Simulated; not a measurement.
The numbers below are computed, except where a source is named.
Kinetic energies: the exact non-interacting value of the Kohn-Sham orbitals and orbital-free approximations, as 100 (|E| - |E exact|)/|E exact|, negative where the magnitude is too small. Species: Cr [Ar] 3d5 4s1; Db5+ [Rn] 5f14; N6+ 1s1; Sr2+ [Kr]. Code: a radial shooting solver on a logarithmic mesh with Libxc functionals. Model: non-relativistic Kohn-Sham, PBE, spin-polarised, spherical densities, point nucleus. Every spin shell is full or empty, so the densities are truly spherical. Functionals are evaluated on that one density, not self-consistently.

[
 {"functional": "exact (hartree)", "Cr": "1043.36", "Db5+": "35120.0", "N6+": "24.4548", "Sr2+": "3130.71"},
 {"functional": "Thomas-Fermi", "Cr": "-6.70", "Db5+": "-4.22", "N6+": "-8.33", "Sr2+": "-5.76"},
 {"functional": "TF + vW/9", "Cr": "-0.77", "Db5+": "-0.63", "N6+": "+2.78", "Sr2+": "-0.70"},
 {"functional": "LC94", "Cr": "-0.02", "Db5+": "+0.04", "N6+": "+2.28", "Sr2+": "+0.06"},
 {"functional": "revAPBEK", "Cr": "+0.37", "Db5+": "+0.18", "N6+": "+3.02", "Sr2+": "+0.34"},
 {"functional": "Pearson", "Cr": "-1.36", "Db5+": "-0.75", "N6+": "-2.30", "Sr2+": "-1.02"},
 {"functional": "PG1", "Cr": "+20.64", "Db5+": "+11.18", "N6+": "+55.32", "Sr2+": "+16.86"},
 {"functional": "DePristo-Kress", "Cr": "-0.08", "Db5+": "-0.19", "N6+": "+2.95", "Sr2+": "-0.06"},
 {"functional": "Ernzerhof", "Cr": "-0.30", "Db5+": "-0.45", "N6+": "+6.71", "Sr2+": "-0.37"}
]

Run times: 4 timed runs behind this took 0.09 to 0.47 s of wall time each, on one thread of Arm Neoverse N1. The hosts were shared with other jobs.
